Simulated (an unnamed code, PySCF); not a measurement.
C₅H₁₃Sb, singlet, at a GFN2-xTB geometry (all electrons, no relativity), with bond 4-2 at 2.4 times its length. Base run: CASSCF(4,6)/STO-3G run with PySCF.

The PySCF input:
```python
from pyscf import gto, scf, mcscf
import numpy

mol = gto.M(
    atom='''
Sb   -0.182010    0.017823    0.641344
C    -1.542376   -1.192927   -0.550546
H    -1.170999   -1.284507   -1.565587
H    -3.896889   -0.083542   -0.575949
H    -1.627807   -2.181515   -0.112817
C     1.581376   -0.560269   -0.522205
C     2.130104   -1.903764   -0.085179
H     2.335200    0.215620   -0.395336
H     1.297482   -0.595086   -1.572766
H     1.378292   -2.682235   -0.201578
H     2.433773   -1.878089    0.959787
H     2.998160   -2.178758   -0.684361
C    -0.575893    1.886369   -0.447015
C    -0.446010    1.805261   -1.952795
H     0.109278    2.633162   -0.047914
H    -1.585561    2.188001   -0.170232
H    -1.115206    1.051427   -2.361634
H     0.573673    1.562554   -2.242858
H    -0.703576    2.763112   -2.405670
''',
    basis='sto-3g',
    charge=0,
    spin=0,
    verbose=4,
)

mf = scf.RHF(mol)
mf.kernel()
mc = mcscf.CASSCF(mf, 6, 4)
mc.fix_spin_(ss=0.0)
mc.kernel()
occ = numpy.linalg.eigvalsh(mc.fcisolver.make_rdm1(mc.ci, mc.ncas, mc.nelecas))[::-1]
ss = mc.fcisolver.spin_square(mc.ci, mc.ncas, mc.nelecas)[0]
print('natural occupations', occ.round(4), ' <S^2>', round(ss, 4))
```

Programs used: unnamed code, PySCF; a row that names a program was run with it.

Each row names what was changed in the base input (with any setting that the change needs).

```
change                                                ΔE vs base (kcal/mol)            natural occupations  <S^2> of the state
----------------------------------------------------  ---------------------  -----------------------------  ------------------
base                                                                  0.000  1.96 1.32 0.68 0.04 0.00 0.00                0.00
active space = 4 electrons, 5 orbitals                                 1.70       1.97 1.31 0.69 0.03 0.00                0.00
code = unnamed; correction = SC-NEVPT2, all electrons                 -167.4                              -                   -
conv_tol = 1e-5                                                       0.002  1.96 1.32 0.68 0.04 0.00 0.00                0.00
correction = SC-NEVPT2                                               -167.5  1.96 1.32 0.68 0.04 0.00 0.00                0.00
start = MP2 natural orbitals                                          0.000  1.96 1.32 0.68 0.04 0.00 0.00                0.00
state_average = 2 states                                               4.94                              -                   -
fix_spin_ = off                                                       0.000  1.96 1.32 0.68 0.04 0.00 0.00                0.00
solver = newton                                                       0.000  1.96 1.32 0.68 0.04 0.00 0.00                0.00
code = unnamed                                                         0.020                              -                   -
active space = 6 electrons, 5 orbitals                                 1.33       2.00 1.97 1.31 0.69 0.03                0.00
```

Active orbitals are taken around the Fermi level unless the row says otherwise; CASSCF can end in different local minima, and two programs can end on different orbitals. State-averaged rows give the lowest state.
